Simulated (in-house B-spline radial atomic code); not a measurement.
**Ionising Rf⁸⁺ with different functionals**

Computed with a radial B-spline atomic code at the basis-set limit: four-component Dirac-Coulomb Hamiltonian, Fermi nucleus of rms radius 5.95324 fm, spin-restricted, spherical fractional occupations for the functionals, and exact exchange of hybrids averaged over the configuration. The ionisation energy is the difference of two self-consistent energies, [Rn] 5f10 → [Rn] 5f9, without Breit or QED terms; ε is the level of the shell that loses the electron (mean over j). The electron is taken from both j subshells in proportion to 2j + 1, so the result is a j average, not the step between ground levels.

| method | rung | ΔSCF (eV) | -ε(5f) (eV) |
| --- | --- | --- | --- |
| B3LYP | global hybrid | ? | ? |
| B97-1 | global hybrid | 149.65 | 141.16 |
| LC-wPBE | range-separated hybrid | 149.70 | 143.88 |
| wB97X | range-separated hybrid | ? | ? |

**Question.** What does B3LYP give?

**Answer.** ΔSCF 149.60 eV, and -ε(5f) = 140.97 eV.

**Question.** What does wB97X give?

**Answer.** ΔSCF 149.53 eV, and -ε(5f) = 143.99 eV.

**Question.** Among the functionals, which spreads more, the ΔSCF values or the orbital energies?

**Answer.** The orbital energies: ΔSCF values span about 0.17 eV and the orbital energies 3.01 eV; here energy differences depend much less on the functional than eigenvalues do.

**Question.** How do they compare with the NIST value?

**Answer.** NIST lists 146 eV ± 2.2 (tabulated theory, ground level to ground level). Errors run from +3.43 to +3.60 eV; all lie within about twice that uncertainty, so the table can't rank the methods.

Time and hardware: 4 timed runs behind this took 2.6 to 12 s of wall time each, on one thread (processor not recorded).
